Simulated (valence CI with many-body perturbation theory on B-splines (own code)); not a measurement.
# Forbidden lines of Md LII

Calculated by relativistic CI+MBPT: four valence electrons over a frozen Dirac-Fock core [Kr] 4d10, a basis of 7 s, 7 p, 7 d, 7 f, 4 g, 2 h functions for each j, with the one-electron correlation potential Σ1 (screened to all orders), the two-electron term Σ2, the three-electron term Σ3, Breit, model QED; selected single and double excitations, second order for the rest, scaled by the run's own slope (own B-spline code, finite nucleus).

No measured spectrum was set against this ion. As an estimate, large intervals hold to a few tenths of a per cent, small ones and those within an open d or f shell to about a per cent. The list stops below the first excitations out of the core.

Lines 1 to 50 of 120 in falling wavelength, among levels below 2309700 cm⁻¹, chosen from the decays that carry over 1 % of a level's rate. Wavelengths and rates use the calculated energies. Electric multipoles are in the length gauge, E1 and E2 with the static RPA response of the core. S is in atomic units (e²a₀⁴ for E2 and M2, e²a₀⁶ for E3), for M1 in squared Bohr magnetons. Weak lines are less certain than strong ones. Lines between different terms over intervals too small for the method are left out, as are lines whose strength nearly cancels.

Levels are named by their leading jj configuration (3d3/2^4 stands for four electrons in 3d with j = 3/2), which in mixed levels can hold well under half, so a name can repeat and another be missing. Letters in brackets count levels of one name in rising energy.

```
λ vac (nm)                      Upper                      Lower  Type   A (s⁻¹)  S (a.u.)
      1822        (4f5/2^3 4f7/2) J=8        (4f5/2^3 4f7/2) J=7    M1  1.32e+00  5.05e+00
      1193        (4f5/2^3 4f7/2) J=7    (4f5/2^3 4f7/2) J=6 [a]    M1  8.57e+00  8.08e+00
     373.2    (4f5/2^3 4f7/2) J=5 [c]    (4f5/2^3 4f7/2) J=4 [c]    M1  1.82e+02  3.86e+00
     332.5    (4f5/2^3 4f7/2) J=3 [c]    (4f5/2^3 4f7/2) J=4 [c]    M1  3.44e+02  3.29e+00
     234.4  (4f5/2^2 4f7/2^2) J=5 [b]  (4f5/2^2 4f7/2^2) J=4 [a]    M1  1.19e+03  6.25e+00
     220.3    (4f5/2^3 4f7/2) J=6 [a]    (4f5/2^3 4f7/2) J=5 [a]    M1  1.95e+03  1.00e+01
     202.0  (4f5/2^2 4f7/2^2) J=8 [b]  (4f5/2^2 4f7/2^2) J=7 [a]    M1  9.91e+02  5.15e+00
     200.9    (4f5/2^3 4f7/2) J=2 [c]    (4f5/2^3 4f7/2) J=1 [b]    M1  2.03e+03  3.05e+00
     195.3              (4f5/2^4) J=2              (4f5/2^4) J=4    E2  3.77e-02  4.78e-03
     190.7    (4f5/2^3 4f7/2) J=5 [b]    (4f5/2^3 4f7/2) J=6 [a]    M1  3.59e+02  1.01e+00
     161.2    (4f5/2^3 4f7/2) J=4 [b]    (4f5/2^3 4f7/2) J=3 [b]    M1  2.11e+03  2.95e+00
     147.6    (4f5/2^3 4f7/2) J=5 [b]    (4f5/2^3 4f7/2) J=4 [a]    M1  1.90e+03  2.50e+00
     143.1    (4f5/2^3 4f7/2) J=5 [c]    (4f5/2^3 4f7/2) J=4 [b]    M1  2.35e+03  2.81e+00
     138.6    (4f5/2^3 4f7/2) J=4 [b]    (4f5/2^3 4f7/2) J=3 [a]    M1  3.67e+02  3.26e-01
     136.7    (4f5/2^3 4f7/2) J=3 [c]    (4f5/2^3 4f7/2) J=4 [b]    M1  3.40e+02  2.25e-01
     136.0    (4f5/2^3 4f7/2) J=4 [c]    (4f5/2^3 4f7/2) J=5 [b]    M1  1.31e+03  1.10e+00
     126.5    (4f5/2^3 4f7/2) J=6 [b]    (4f5/2^3 4f7/2) J=5 [b]    M1  7.28e+02  7.11e-01
     114.6  (4f5/2^2 4f7/2^2) J=6 [b]  (4f5/2^2 4f7/2^2) J=6 [a]    M1  1.86e+03  1.35e+00
     102.2    (4f5/2^3 4f7/2) J=5 [b]    (4f5/2^3 4f7/2) J=5 [a]    M1  1.52e+03  6.62e-01
     101.8    (4f5/2^3 4f7/2) J=4 [b]    (4f5/2^3 4f7/2) J=4 [a]    M1  4.06e+02  1.43e-01
     99.65    (4f5/2^3 4f7/2) J=5 [c]    (4f5/2^3 4f7/2) J=5 [b]    M1  9.30e+02  3.75e-01
     97.25  (4f5/2^2 4f7/2^2) J=5 [b]    (4f5/2^3 4f7/2) J=6 [b]    M1  1.34e+03  5.03e-01
     95.13    (4f5/2^3 4f7/2) J=4 [c]    (4f5/2^3 4f7/2) J=3 [b]    M1  1.37e+04  3.93e+00
     91.14              (4f5/2^4) J=0              (4f5/2^4) J=2    E2  7.65e+00  4.29e-03
     83.07  (4f5/2^2 4f7/2^2) J=4 [c]    (4f5/2^3 4f7/2) J=4 [c]    M1  8.92e+03  1.71e+00
     82.59  (4f5/2^2 4f7/2^2) J=3 [b]    (4f5/2^3 4f7/2) J=4 [c]    M1  2.81e+03  4.11e-01
     81.26    (4f5/2^3 4f7/2) J=2 [c]    (4f5/2^3 4f7/2) J=2 [b]    M1  4.85e+03  4.82e-01
     81.24    (4f5/2^3 4f7/2) J=6 [b]        (4f5/2^3 4f7/2) J=7    M1  1.43e+03  3.69e-01
     81.02    (4f5/2^3 4f7/2) J=3 [c]    (4f5/2^3 4f7/2) J=2 [b]    M1  1.34e+03  1.85e-01
     79.06  (4f5/2^2 4f7/2^2) J=0 [a]    (4f5/2^3 4f7/2) J=1 [b]    M1  7.25e+03  1.33e-01
     77.94    (4f5/2^3 4f7/2) J=4 [b]    (4f5/2^3 4f7/2) J=5 [a]    M1  6.05e+02  9.56e-02
     74.17    (4f5/2^3 4f7/2) J=2 [c]    (4f5/2^3 4f7/2) J=3 [b]    M1  4.23e+02  3.20e-02
     73.97    (4f5/2^3 4f7/2) J=3 [c]    (4f5/2^3 4f7/2) J=3 [b]    M1  3.78e+03  3.97e-01
     70.78    (4f5/2^3 4f7/2) J=4 [c]    (4f5/2^3 4f7/2) J=4 [a]    M1  4.41e+03  5.22e-01
     70.68    (4f5/2^3 4f7/2) J=2 [c]    (4f5/2^3 4f7/2) J=2 [a]    M1  2.49e+03  1.63e-01
     70.50    (4f5/2^3 4f7/2) J=3 [c]    (4f5/2^3 4f7/2) J=2 [a]    M1  4.99e+03  4.54e-01
     69.93  (4f5/2^2 4f7/2^2) J=5 [a]    (4f5/2^3 4f7/2) J=5 [b]    M1  2.79e+04  3.89e+00
     69.72  (4f5/2^2 4f7/2^2) J=4 [b]    (4f5/2^3 4f7/2) J=4 [b]    M1  9.82e+03  1.11e+00
     68.98    (4f5/2^3 4f7/2) J=2 [c]    (4f5/2^3 4f7/2) J=3 [a]    M1  1.83e+03  1.11e-01
     68.81    (4f5/2^3 4f7/2) J=3 [c]    (4f5/2^3 4f7/2) J=3 [a]    M1  3.06e+02  2.59e-02
     67.13  (4f5/2^2 4f7/2^2) J=6 [a]    (4f5/2^3 4f7/2) J=6 [a]    M1  2.69e+04  3.92e+00
     65.45    (4f5/2^3 4f7/2) J=5 [c]    (4f5/2^3 4f7/2) J=6 [a]    M1  1.02e+03  1.17e-01
     64.46    (4f5/2^3 4f7/2) J=1 [b]              (4f5/2^4) J=0    M1  9.64e+04  2.87e+00
     64.32    (4f5/2^3 4f7/2) J=1 [a]              (4f5/2^4) J=2    M1  7.45e+04  2.20e+00
     61.17  (4f5/2^2 4f7/2^2) J=4 [c]    (4f5/2^3 4f7/2) J=4 [b]    M1  7.66e+03  5.85e-01
     60.91  (4f5/2^2 4f7/2^2) J=3 [b]    (4f5/2^3 4f7/2) J=4 [b]    M1  2.60e+04  1.52e+00
     60.70    (4f5/2^3 4f7/2) J=5 [a]              (4f5/2^4) J=4    M1  1.61e+05  1.47e+01
     60.66  (4f5/2^2 4f7/2^2) J=7 [a]        (4f5/2^3 4f7/2) J=7    M1  6.04e+04  7.50e+00
     59.49    (4f5/2^3 4f7/2) J=5 [c]    (4f5/2^3 4f7/2) J=4 [a]    M1  3.53e+03  3.03e-01
     58.94    (4f5/2^3 4f7/2) J=3 [a]              (4f5/2^4) J=2    M1  6.79e+03  3.61e-01
```

Cost: the run behind this took 2.2 min of wall time on one thread of Intel Xeon at 2.3 GHz. The host was shared with other jobs, which can slow a run.
